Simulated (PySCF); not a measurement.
Choosing a molecule for a target property.

Species are written as SMILES; each is one conformer at its optimised geometry, gas phase, non-relativistic unless stated; the electronic structure was computed with PySCF and density fitting.

Dipoles, sizes and rotational constants follow the conformer. The torsions of the flexible species, by atom-mapped SMILES:
- `[CH3:1][c:2]1[cH:3][n:4][c:5]([C:6]([F:7])([F:8])[F:9])[n:10][n:11]1`: N4–C5–C6–F7 -148°
- `[CH3:1][NH:2][SiH2:3][S:4][CH:5]([CH3:6])[CH3:7]`: C1–N2–Si3–S4 174°, N2–Si3–S4–C5 173°, Si3–S4–C5–C6 62°
- `[CH2:1]=[CH:2][SiH2:3][CH2:4][SiH2:5][C:6]([F:7])([F:8])[F:9]`: C1–C2–Si3–C4 -125°, C2–Si3–C4–Si5 -170°, Si3–C4–Si5–C6 -55°, C4–Si5–C6–F7 75°
- `[CH3:1][C:2](=[O:3])[c:4]1[cH:5][p:6][cH:7][p:8][c:9]1[CH3:10]`: C1–C2–C4–C5 -79°
- `[NH2:1][NH:2][c:3]1[cH:4][cH:5][cH:6][cH:7][cH:8]1`: N1–N2–C3–C4 -21°, H–N1–N2–C3 77°, H–N1–N2–C3 -43°
- `[H]/[N:5]=[C:4](\[CH2:3][C:2]#[N:1])[CH:6]1[CH2:7][CH2:8]1`: C2–C3–C4–N5 -123°, C3–C4–C6–C7 145°
- `[CH3:1][O:2][CH2:3][SiH:4]([OH:5])[OH:6]`: C1–O2–C3–Si4 178°, O2–C3–Si4–O5 48°, H–O5–Si4–C3 -44°, H–O6–Si4–C3 -160°

Problem. Wanted: HOMO–LUMO gap between 7.7 eV and 8 eV (PBE0/pcSseg-1) and dipole moment below 2 D (PBE0/pcSseg-1), at GFN2-xTB geometries. Which candidate meets both?
A. `N#CC1(F)CC1`
B. `C(Cl)([SiH3])[SiH3]`
C. `NNc1ccccc1`
D. `CC(=O)C1=CP=CP=C1C`
E. `CN[SiH2]SC(C)C`
F. `[SiH2](C[SiH2]C=C)C(F)(F)F`
G. `CC1=NN=C(C(F)(F)F)N=C1`

Solution. B. Computed values:
```
                   species  HOMO–LUMO gap  dipole moment
    CC1=NN=C(C(F)(F)F)N=C1        4.86 eV         5.18 D
        CC(=O)C1=CP=CP=C1C        5.12 eV         2.35 D
                NNc1ccccc1        5.83 eV         0.75 D
            CN[SiH2]SC(C)C        6.78 eV         1.09 D
[SiH2](C[SiH2]C=C)C(F)(F)F        7.54 eV         3.20 D
       C(Cl)([SiH3])[SiH3]        7.82 eV         1.67 D
               N#CC1(F)CC1        8.55 eV         3.89 D
```

Problem. Wanted: HOMO energy below -8.4 eV (PBE0/pcSseg-1) and smallest rotational constant above 1.2 GHz (GFN2-xTB), at GFN2-xTB geometries. Which candidate meets both?
A. `Cc1cnc(C(F)(F)F)nn1`
B. `N#CC1(F)CC1`
C. `[SiH3]C(Cl)[SiH3]`
D. `CN[SiH2]SC(C)C`
E. `[H]/N=C(\CC#N)C1CC1`
F. `COC[SiH](O)O`

Solution. B. Computed values:
| species | HOMO energy | smallest rotational constant |
| --- | --- | --- |
| N#CC1(F)CC1 | -8.71 eV | 2.514 GHz |
| [SiH3]C(Cl)[SiH3] | -8.00 eV | 1.572 GHz |
| [H]/N=C(\CC#N)C1CC1 | -7.84 eV | 1.175 GHz |
| COC[SiH](O)O | -7.52 eV | 1.294 GHz |
| Cc1cnc(C(F)(F)F)nn1 | -7.38 eV | 0.609 GHz |
| CN[SiH2]SC(C)C | -6.59 eV | 0.794 GHz |

Time and hardware: 9 timed runs behind this (PBE0/pcSseg-1 NMR shielding; inputs of 10 to 20 atoms) needed 15 s to 2.7 min of wall time each (median 38 s), on one thread of various Arm Neoverse and Intel Xeon processors (where recorded). Some hosts were shared with other jobs.
